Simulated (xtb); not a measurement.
B(Cl)2(NCO) (CBCl2NO), SMILES ClB(Cl)N=C=O. All values are semi-empirical tight-binding results from xtb (GFN2-xTB unless named), good for trends rather than for accurate numbers. Geometry: GFN2-xTB. The structure was generated by enumeration, and PubChem lists no compound with its InChIKey, so it may never have been made. The values are those of a single conformer.

Optimised geometry:

```xyz
6

B     -0.0087    -0.4415     0.0000
Cl     1.5388    -1.1925     0.0000
Cl    -1.4515    -1.3729     0.0000
N     -0.0993     0.9506     0.0000
C     -0.0593     2.1415     0.0000
O     -0.0486     3.2895     0.0000
```
Charge 0, spin multiplicity 1.

A frequency run showed that this geometry is not a minimum.

Computed properties:
* **point group as xtb finds it**: Cs
* **orbital gap**: 4.14 eV
* **dipole moment**: 0.27 D
* **static polarisability (D4 model)**: 59.8 bohr³
* **solvation energy, GFN2-xTB/ALPB(water)**: -0.6 kcal/mol
* **solvation energy, GFN2-xTB/ALPB(dmf)**: -6.4 kcal/mol

Give the atomic charges and the Wiberg bond orders between heavy atoms. (Estimate from the structure and the level; the computed values follow.)

charges (e) B1 0.45, Cl2 -0.18, Cl3 -0.18, N4 -0.23, C5 0.35, O6 -0.21. Bond orders B1–Cl2 1.10, B1–Cl3 1.11, B1–N4 1.16, N4–C5 1.91, N4–O6 0.34, C5–O6 1.96.
